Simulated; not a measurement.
Correlation energies from several functionals, in hartree. Species: Cn [Rn] 5f14 6d10 7s2; In+ [Kr] 4d10 5s2. Method: non-relativistic Kohn-Sham, exchange-only B88, spin-polarised, spherical densities, point nucleus; computed with a radial shooting solver on a logarithmic mesh with Libxc functionals. Every spin shell is full or empty, so the densities are truly spherical. Functionals are evaluated on that one density, not self-consistently.

functional       Cn      In+
PW92        -12.202  -4.6138
PZ          -12.220  -4.6121
PBE         -7.4172  -2.5663
P86         -8.2915  -2.9100
OP (B88)    -6.1723  -2.3788
SCAN        -7.4734  -2.5683
r2SCAN      -7.4734  -2.5838
B95         -9.2830  -3.1292
Tao-Mo      -7.2887  -2.4796

Run times: of two timed runs behind this, the shorter took 0.34 s of wall time and the longer 0.58 s, on one thread (processor not recorded).
